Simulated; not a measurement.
Computed order of ionisation of fermium. At each step one electron was removed from each of the four highest sub-shells of the ion before, moves of one valence electron (up to charge 6) and the configuration listed by NIST were tried, and the lowest configuration was kept. All-electron calculation, Dirac Kohn-Sham, relativistic LDA (MacDonald-Vosko exchange, VWN5 correlation), spin-unpolarised, spherical densities, finite nucleus; Fermi nuclear charge, rms radius of each element as measured or else 0.836 A^(1/3) + 0.57 fm. Program: a radial shooting solver on a logarithmic mesh with Libxc functionals. Sub-shells are occupied by j as written (lower j first in brackets).

| species | lowest configuration found | NIST configuration | margin to the next tried (eV) | IE (eV) | NIST IE (eV) | kind |
|---|---|---|---|---|---|---|
| Fm | [Rn] 5f(5/2: 6, 7/2: 6) 7s2 | same | 1.765 | 6.974 | 6.5 | semi-emp. |
| Fm+ | [Rn] 5f(5/2: 6, 7/2: 6) 7s1 | same | 0.515 | 12.822 | 12.4 | semi-emp. |
| Fm2+ | [Rn] 5f(5/2: 6, 7/2: 6) | same | 5.068 | 26.284 | 23.2 | semi-emp. |
| Fm3+ | [Rn] 5f(5/2: 6, 7/2: 5) | same | 2.091 | 42.059 | 39.3 | semi-emp. |
| Fm4+ | [Rn] 5f(5/2: 6, 7/2: 4) | same | 2.208 | 59.238 | 55 | theory |
| Fm5+ | [Rn] 5f(5/2: 6, 7/2: 3) | same | 2.326 | 77.616 | 74 | theory |
| Fm6+ | [Rn] 5f(5/2: 6, 7/2: 2) | same | 2.446 | 97.056 | 93 | theory |
| Fm7+ | [Rn] 5f(5/2: 6, 7/2: 1) | same | 2.568 | 117.46 | 120 | theory |
| Fm8+ | [Rn] 5f(5/2: 6, 7/2: 0) | same | 1.160 | 135.97 | 136 | theory |
| Fm9+ | [Hg] 5f(5/2: 6, 7/2: 0) 6p(1/2: 2, 3/2: 3) | [Rn] 5f(5/2: 5, 7/2: 0) lies 5.606 eV higher | 5.606 | 151.92 | 162 | theory |
| Fm10+ | [Hg] 5f(5/2: 6, 7/2: 0) 6p(1/2: 2, 3/2: 2) | differs (not computed) | 7.636 | 168.18 | 185 | theory |
| Fm11+ | [Hg] 5f(5/2: 6, 7/2: 0) 6p(1/2: 2, 3/2: 1) | differs (not computed) | 9.793 | 184.72 | 209 | theory |
| Fm12+ | [Hg] 5f(5/2: 6, 7/2: 0) 6p(1/2: 2, 3/2: 0) | same | 12.089 | 216.03 | 237 | theory |
| Fm13+ | [Hg] 5f(5/2: 5, 7/2: 0) 6p(1/2: 2, 3/2: 0) | same | 11.166 | 240.56 | 257 | theory |

Reference values: NIST Atomic Spectra Database (exp. = measured, semi-emp. = semi-empirical, theory = theoretical value adopted there). Spin polarisation and multiplet splitting are left out, so open shells lie too high by an amount that depends on their filling.

Beside tabulated values, note that spin-unpolarised runs miss the spin-polarisation part of the exchange energy of open shells.

Cost: 15 timed runs behind this needed 0.23 to 5.5 s of wall time each (median 0.25 s), on one thread (processor not recorded).
